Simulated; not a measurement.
Q: Ionisation of neutral plutonium, [Rn] 5f6 7s2, to [Rn] 5f6 7s1 as the strength of local exchange is varied. Method: Dirac Kohn-Sham, Slater X-alpha exchange (alpha = 2/3 is LDA exchange), no correlation, spin-unpolarised, spherical densities, finite nucleus; open shells fill j = l - 1/2 first; Fermi nuclear charge, rms radius 5.8948 fm; computed with a radial shooting solver on a logarithmic mesh with Libxc functionals.

| alpha | E(Pu) (hartree) | exchange (hartree) | IE (eV) | -e of the level emptied (eV) | <r> of it (bohr) |
|---|---|---|---|---|---|
| 0.667 | -29645.3144 | -473.4830 | 5.672 | 3.190 (7s1/2) | 4.208 |
| 0.675 | -29650.9940 | -479.2587 | 5.708 | 3.222 (7s1/2) | 4.200 |
| 0.785 | -29729.2035 | -558.9015 | 6.231 | 3.692 (7s1/2) | 4.085 |
| 0.901 | -29811.9124 | -643.3475 | 6.821 | 4.236 (7s1/2) | 3.966 |
| 0.941 | -29840.4880 | -672.5760 | 7.033 | 4.433 (7s1/2) | 3.926 |
| 1.029 | -29903.4542 | -737.0755 | 7.512 | 4.883 (7s1/2) | 3.840 |
| 1.044 | -29914.2007 | -748.0967 | 7.595 | 4.962 (7s1/2) | 3.826 |
| x | -29841.2028 | -673.3074 | 7.038 | 4.438 (7s1/2) | 3.925 |

Which alpha was used in the last row?

A: alpha = 0.942. NIST Atomic Spectra Database: 6.026 eV (measured). The Delta-SCF value meets it near alpha = 0.74. Spin polarisation and multiplet splitting are left out, so open shells lie too high by an amount that depends on their filling.

Beside tabulated values, note that spin-unpolarised runs miss the spin-polarisation part of the exchange energy of open shells.

Timing: 16 timed runs behind this took 0.14 to 0.15 s of wall time each (median 0.14 s), on one thread (processor not recorded).
